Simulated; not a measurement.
Ligand exchange: GeH(CH3)3 + CH3Cl → GeH(CH3)2Cl + C2H6

Species: GeH(CH3)3, singlet; CH3Cl (chloromethane) `CCl`, singlet; GeH(CH3)2Cl, singlet; C2H6 (ethane) `CC`, singlet. The partners trade CH3 for Cl: Ge–CH3 and C–Cl bonds give way to Ge–Cl and C–CH3.

Shapes, held fixed at every level: PBE0-D4/def2-TZVP. Programs: an electronic-structure code. The zero-point and thermal change to 298 K, harmonic and unscaled (PBE0-D4/def2-TZVP), is +4.6 kJ/mol.

```tsv
level	kind	ΔH(298 K) (kJ/mol)	less CCSD(T)/def2-TZVPP	core time (sum over the molecules)
HF/def2-SVP	Hartree–Fock	-144.3	-27.4	–
r2SCAN-D4/def2-TZVPP	meta-GGA	-122.3	-5.4	41 s
PBE0-D4/def2-TZVPP	global hybrid	-120.6	-3.7	27 s
r2SCAN0-D4/def2-TZVPP	global hybrid	-124.5	-7.6	39 s
wB97M-V/def2-TZVPP	range-separated hybrid	-120.6	-3.7	97 s
wB97X-V/def2-TZVPP	range-separated hybrid	-120.7	-3.8	66 s
MP2/def2-SVP	perturbation theory	-135.0	-18.1	–
CCSD(T)/def2-TZVPP	coupled cluster or CI	-116.9	0.0	22 min
```

The highest level, CCSD(T)/def2-TZVPP, gives ΔH(298 K) = -116.9 kJ/mol; the levels span -144.3 to -116.9. The column of differences is taken from that level and isn't an error. No measured value is set beside it here. Relativity is left out for Ge. Outer-core shells of Ge are correlated, in sets that cover them unevenly. CCSD(T)/def2-TZVPP lies outside the range of all other levels here, so it shouldn't be taken on trust. Core time is wall time times threads, on shared x86 and Arm servers, and rough.

Timing: 32 timed runs behind this (inputs of 5 to 14 atoms) took 0.45 s to 2.8 min of wall time each (median 4.1 s), on 2 to 4 threads of Arm Neoverse V2 or Intel Xeon Platinum 8488C (where recorded). Of these: PBE0-D4/def2-TZVPP single point (4 runs), 0.65 to 3.1 s each; CCSD(T)/def2-TZVPP single point (4 runs), 3 s to 2.8 min each. Each time covers all that its run computed. Some hosts were shared with other jobs. The program was a development build.
